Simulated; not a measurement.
All-electron atom: Fl in [Rn] 5f13 6d10 7s2 7p3 (a chosen configuration; the ground configuration is not known).

All-electron calculation, scalar-relativistic Kohn-Sham, SCAN, spin-polarised, spherical densities, finite nucleus; open shells are filled with parallel spins first (spin-orbit coupling, left out, can overturn this in heavy ions); meta-GGA in the generalised Kohn-Sham scheme; Fermi nuclear charge, rms radius 6.1 fm (estimated from 0.836 A^(1/3) + 0.57 fm). Program: a radial shooting solver on a logarithmic mesh with Libxc functionals.

Energy parts (eV):
part                       energy
total                 -1339741.71
kinetic                1802555.55
electron-nucleus      -3595321.14
Hartree                 472243.18
exchange-correlation    -19219.30

Orbitals (lengths in bohr, moments of r in powers of bohr):
orbital,occ.,eigenvalue (eV),<1/r>
1s up,1,-202032.0,196.4
1s down,1,-202032.0,196.4
2s up,1,-41564.96,46.37
2s down,1,-41564.92,46.37
2p up,3,-30804.20,32.17
2p down,3,-30804.15,32.17
3s up,1,-11222.38,16.42
3s down,1,-11222.15,16.42
3p up,3,-8354.098,12.61
3p down,3,-8353.810,12.61
3d up,5,-6674.191,11.29
3d down,5,-6673.902,11.29
4s up,1,-3256.865,7.149
4s down,1,-3256.637,7.149
4p up,3,-2328.651,5.750
4p down,3,-2328.469,5.750
4d up,5,-1687.342,5.126
4d down,5,-1687.112,5.126
4f up,7,-1102.585,4.754
4f down,7,-1102.228,4.754
5s up,1,-872.2184,3.383
5s down,1,-871.0688,3.385
5p up,3,-562.8890,2.754
5p down,3,-561.5417,2.754
5d up,5,-326.3751,2.365
5d down,5,-325.1370,2.363
5f up,7,-110.8239,1.948
5f down,6,-109.7594,1.945
6s up,1,-170.5764,1.570
6s down,1,-170.8745,1.566
6p up,3,-84.5270,1.208
6p down,3,-85.0687,1.205
6d up,5,-21.8426,0.8697
6d down,5,-21.7771,0.8803
7s up,1,-18.4370,0.5986
7s down,1,-17.1702,0.6250
7p up,3,-5.2204,0.3882

The highest occupied level is 7p up at -5.220 eV. The electron density at the nucleus is 4.885e+07 e/bohr^3 (large components only). Summed over all electrons, <r^2> = 94.73 bohr^2, which gives a Langevin (diamagnetic) susceptibility term of -75 x 10^-6 cm^3/mol. The spin density at the nucleus is -332.6 e/bohr^3 (1s -3.8, 2s -5.2, 3s -18.1, 4s 31.6, 5s -102.7, 6s 126.8, 7s -361.2).

Empty levels of this run are not shown, since the potential may be unsettled where no density lies.

The calculation behind this took 0.57 s on one thread (processor not recorded).
